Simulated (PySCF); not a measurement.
CH₆Cl₂GeSi.
SMILES with atom numbers: `[Cl:1][CH:2]([Cl:3])[SiH2:4][GeH3:5]` (hydrogens: H6 on C2; H7, H8 on Si4; H9, H10, H11 on Ge5)

Structure used (GFN2-xTB), in Å, numbered top down from 1:
```xyz
11
CH6Cl2GeSi angstrom
Cl    -1.468    0.340   -1.874
C     -1.654    0.176   -0.119
Cl    -1.498    1.770    0.641
Si    -0.199   -0.910    0.513
Ge     1.684    0.292   -0.151
H     -2.664   -0.177    0.070
H     -0.395   -1.033    1.959
H     -0.375   -2.215   -0.126
H      1.819    0.485   -1.626
H      2.959   -0.386    0.251
H      1.796    1.661    0.437
```

The closed-shell SCF was solved with PySCF and density fitting under several settings on one GFN2-xTB geometry (grid level 2 and gas phase unless stated).

```tsv
settings	basis functions	SCF cycles	E (Eh)	HOMO (eV)	LUMO (eV)	dipole (D)
PBE0/pcSseg-1	160	11	-3327.5822	-8.29	-0.68	1.83
PBE0/def2-SVPD	184	11	-3327.2052	-8.28	-0.73	1.67
```

Estimate the row for these settings: B97-D/pcSseg-1, energy threshold 1e-11 Eh, start guess huckel.

```json
{"settings": "B97-D/pcSseg-1, energy threshold 1e-11 Eh, start guess huckel", "basis functions": "160", "SCF cycles": "16", "E (Eh)": "-3329.3834", "HOMO (eV)": "-6.94", "LUMO (eV)": "-1.46", "dipole (D)": "1.73"}
```

Over all rows, what range does the HOMO–LUMO gap span?

From 5.48 eV (B97-D/pcSseg-1, energy threshold 1e-11 Eh, start guess huckel) to 7.61 eV (PBE0/pcSseg-1). The functional of the narrowest has no exact exchange, that of the widest 25 % exact exchange.

And the dipole moment?

From 1.67 D (PBE0/def2-SVPD) to 1.83 D (PBE0/pcSseg-1); the largest is 1.10 times the smallest, and the median is 1.73 D.

Compare two rows with the functional PBE0: PBE0/pcSseg-1 and PBE0/def2-SVPD. Which energy is lower, and by how much?

PBE0/pcSseg-1 (160 functions) lies 0.3770 Eh or 237 kcal/mol below PBE0/def2-SVPD (184 functions). The smaller set gives the lower energy; the two sets aren't nested, so the variational bound doesn't order them by size.

B97-D ran without the empirical dispersion term, which would shift the total energy alone. Cycle counts include a coarse-grid stage where the run had one. GFN2-xTB frequencies show an imaginary mode (60i cm⁻¹), so this geometry is no minimum at that level.

One conformer stands for the species.

Wall times with 11 atoms in the input: TDDFT PBE0/def2-SVPD, 59 s on one thread of Arm Neoverse N1; B97-D/pcSseg-1 NMR shielding, 69 s on one thread (processor not recorded); PBE0/pcSseg-1 NMR shielding, 74 s on one thread of Intel Xeon at 2.5 GHz. Each time covers all that its run computed. Some hosts were shared with other jobs.
